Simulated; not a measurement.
The numbers below are computed, except where a source is named.
All-electron atom: the ruthenium ion Ru4+ in [Kr] 4d4. Code: a radial shooting solver on a logarithmic mesh with Libxc functionals. Model: scalar-relativistic Kohn-Sham, exchange-only r2SCAN, spin-polarised, spherical densities, finite nucleus; open shells are filled with parallel spins first (spin-orbit coupling, left out, can overturn this in heavy ions); meta-GGA in the generalised Kohn-Sham scheme; Fermi nuclear charge, rms radius 4.4809 fm.

Normalised radial functions P(r) = r R(r), r in bohr:

r	3d down	5s up
0.00303	0.0001	0.0450
0.003472	0.0001	0.0502
0.004009	0.0002	0.0560
0.004593	0.0002	0.0619
0.005305	0.0003	0.0686
0.006078	0.0005	0.0751
0.007019	0.0007	0.0821
0.008042	0.0011	0.0886
0.009213	0.0016	0.0949
0.01064	0.0024	0.1008
0.01219	0.0034	0.1054
0.01408	0.0051	0.1086
0.01613	0.0074	0.1094
0.01863	0.0109	0.1073
0.02134	0.0157	0.1017
0.02445	0.0225	0.0918
0.02824	0.0327	0.0760
0.03235	0.0463	0.0556
0.03736	0.0663	0.0279
0.0428	0.0922	-0.0037
0.04943	0.1295	-0.0417
0.05664	0.1764	-0.0799
0.06489	0.2374	-0.1172
0.07494	0.3203	-0.1514
0.08585	0.4182	-0.1737
0.09915	0.5443	-0.1807
0.1136	0.6844	-0.1668
0.1312	0.8520	-0.1270
0.1503	1.0225	-0.0658
0.1722	1.1956	0.0139
0.1989	1.3677	0.1081
0.2278	1.5037	0.1917
0.2631	1.6019	0.2551
0.3015	1.6356	0.2743
0.3482	1.5975	0.2382
0.3989	1.4909	0.1485
0.457	1.3241	0.0147
0.5278	1.1003	-0.1510
0.6046	0.8683	-0.2985
0.6983	0.6284	-0.4058
0.8	0.4295	-0.4298
0.9239	0.2647	-0.3559
1.059	0.1534	-0.1942
1.213	0.0803	0.0334
1.401	0.0358	0.3010
1.605	0.0147	0.5294
1.853	0.0050	0.7007
2.123	0.0015	0.7719
2.452	0.0003	0.7439
2.809	0.0001	0.6380
3.218	0.0000	0.4868
3.717	0.0000	0.3198
4.258	0.0000	0.1877
4.918	0.0000	0.0912
5.634	0.0000	0.0391
6.507	0.0000	0.0131
7.455	0.0000	0.0038

3d down: eigenvalue -326.69 eV, 0 radial nodes, <r> = 0.384 bohr, 90 % of the charge inside 0.610 bohr. 5s up (empty): eigenvalue -38.373 eV, 4 radial nodes at r = 0.0422, 0.168, 0.463, 1.19 bohr, <r> = 2.36 bohr, 90 % of the charge inside 3.37 bohr.

The calculation behind this took 0.22 s on one thread of Arm Neoverse N1. The host was shared with other jobs.
